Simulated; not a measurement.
The numbers below are computed, except where a source is named.
Task: Valence configurations of neutral astatine. Level of theory: Dirac Kohn-Sham, BLYP, spin-unpolarised, spherical densities, finite nucleus; open shells fill j = l - 1/2 first; Fermi nuclear charge, rms radius 5.5391 fm (a radial shooting solver on a logarithmic mesh with Libxc functionals). Order these by energy: [Hg] 6p5; [Xe] 4f13 5d10 6s2 6p6; [Xe] 4f14 5d10 6s1.5 6p5.5; [Xe] 4f14 5d10 6s1 6p6; [Xe] 4f14 5d9 6s2 6p6.

Result: From the lowest, in eV above it: [Hg] 6p5 0.000; [Xe] 4f14 5d10 6s1.5 6p5.5 6.699; [Xe] 4f14 5d10 6s1 6p6 13.509; [Xe] 4f14 5d9 6s2 6p6 33.559; [Xe] 4f13 5d10 6s2 6p6 194.83. NIST lists [Hg] 6p5 as the ground configuration; this level of theory agrees among the configurations tried. The energies are those of spherical spin-averaged densities, not of single terms.

Run times: 5 timed runs behind this took 0.19 to 0.21 s of wall time each (median 0.2 s), on one thread (processor not recorded).
